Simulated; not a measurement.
Species: Ge+. Configuration: [Ar] 3d10 4s2 4p1.

Calculated with a radial shooting solver on a logarithmic mesh with Libxc functionals: Dirac Kohn-Sham, PBEsol, spin-unpolarised, spherical densities, finite nucleus; open shells fill j = l - 1/2 first; Fermi nuclear charge, rms radius 4.0742 fm.

Energy parts (eV):
total: -57065.341
kinetic: 58268.989
electron-nucleus: -137494.690
Hartree: 24277.148
exchange-correlation: -2116.787

Orbitals (lengths in bohr, moments of r in powers of bohr; <r^-3> diverges for s and p1/2; r(max) is where P^2 peaks):
\begin{tabular}{lrrrrrr}
orbital & occ. & eigenvalue (eV) & <r^2> & <r^-3> & <r^4> & r(max) \\ \hline
1s1/2 & 2 & -10957.63 & 0.002976 & - & 0.00002280 & 0.03074 \\
2s1/2 & 2 & -1379.037 & 0.05205 & - & 0.004702 & 0.1762 \\
2p1/2 & 2 & -1227.978 & 0.04038 & - & 0.003299 & 0.1392 \\
2p3/2 & 4 & -1196.145 & 0.04187 & 957.8 & 0.003523 & 0.1422 \\
3s1/2 & 2 & -177.0205 & 0.4503 & - & 0.3277 & 0.5428 \\
3p1/2 & 2 & -127.2385 & 0.4828 & - & 0.4059 & 0.5377 \\
3p3/2 & 4 & -122.9600 & 0.4990 & 129.7 & 0.4339 & 0.5461 \\
3d3/2 & 4 & -38.6008 & 0.6871 & 14.48 & 1.163 & 0.5013 \\
3d5/2 & 6 & -38.0148 & 0.6973 & 14.06 & 1.199 & 0.5042 \\
4s1/2 & 2 & -19.8407 & 4.715 & - & 35.95 & 1.713 \\
4p1/2 & 1 & -11.3820 & 7.363 & - & 92.62 & 2.063 \\
4p3/2 & 0 & -11.1353 & 7.587 & 7.537 & 98.18 & 2.097 \\
\end{tabular}

The highest occupied level is 4p1/2 at -11.382 eV. For comparison, the ionisation energy in NIST's Atomic Spectra Database is 15.935 eV (measured). In exact Kohn-Sham theory the highest level is minus the ionisation energy, but local and semilocal functionals leave it too shallow, through self-interaction and a potential that decays too fast; potentials with the right tail come closer. The electron density at the nucleus is 3.166e+04 e/bohr^3. The density falls to 0.001 e/bohr^3 at r = 3.92 bohr.

Beside tabulated values, note that spin-unpolarised runs miss the spin-polarisation part of the exchange energy of open shells.

Run time: the run behind this needed 0.16 s on one thread of Arm Neoverse N1. The host was shared, so the time is rough.
